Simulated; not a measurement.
Consider the substitution at a C–Si bond: `CC[SiH](Cl)Cl` + `CC(C)(C)N` → `CCNC(C)(C)C` + `Cl[SiH2]Cl`.

Program: an electronic-structure code. Geometries: PBE0-D4/def2-TZVP. ΔE: electronic, gas phase. CCSD(T)/CBS adds triple-zeta CCSD(T) − MP2 to the extrapolated MP2 energy (def2 sets, frozen cores). Functionals use def2-TZVPP. HSE06 is defined as in plane-wave codes. Each species was taken in one conformer, which may not be the lowest.

**Question.** Is it downhill or uphill in electronic energy at CCSD(T)/CBS, and by how much? (Best estimate.)

**Answer.** Computed: Uphill: ΔE = +0.88 eV.

**Question.** What do these levels give: ωB97X-V, HSE06, BHLYP, CCSD(T)/def2-SVP, SCS-MP2/def2-TZVPP, MP2/def2-QZVPP? (Estimate.)

**Answer.** The calculation gave: ωB97X-V 0.84, HSE06 0.91, BHLYP 0.87, CCSD(T)/def2-SVP 0.72, SCS-MP2/def2-TZVPP 0.85, MP2/def2-QZVPP 0.90 eV.

Largest T1 diagnostic among the species: 0.009.

At CCSD(T), def2-SVP lies −0.15 eV from the extrapolated value and def2-TZVPP −0.03 eV. Leaving LDA and LC-ωPBE aside and taking each functional with its dispersion term where it has one, the values, not all of them listed here, spread over 0.07 eV, from ωB97X-V to B97M-V. LDA lies −0.10 eV from PBE without D4.

Wall times of runs on species here (5 to 22 atoms): PBE0-D4/def2-TZVPP single point (4 runs), 2.1 to 13 s each on 2 to 4 threads, plus one NVIDIA H100 GPU for one of the runs; PBE0-D4/def2-TZVP vibrational analysis (2 runs), 25 s to 5.1 min each on 2 to 4 threads. The processor wasn't recorded. Some GPUs were shared, so the times are rough. The program was a development build.
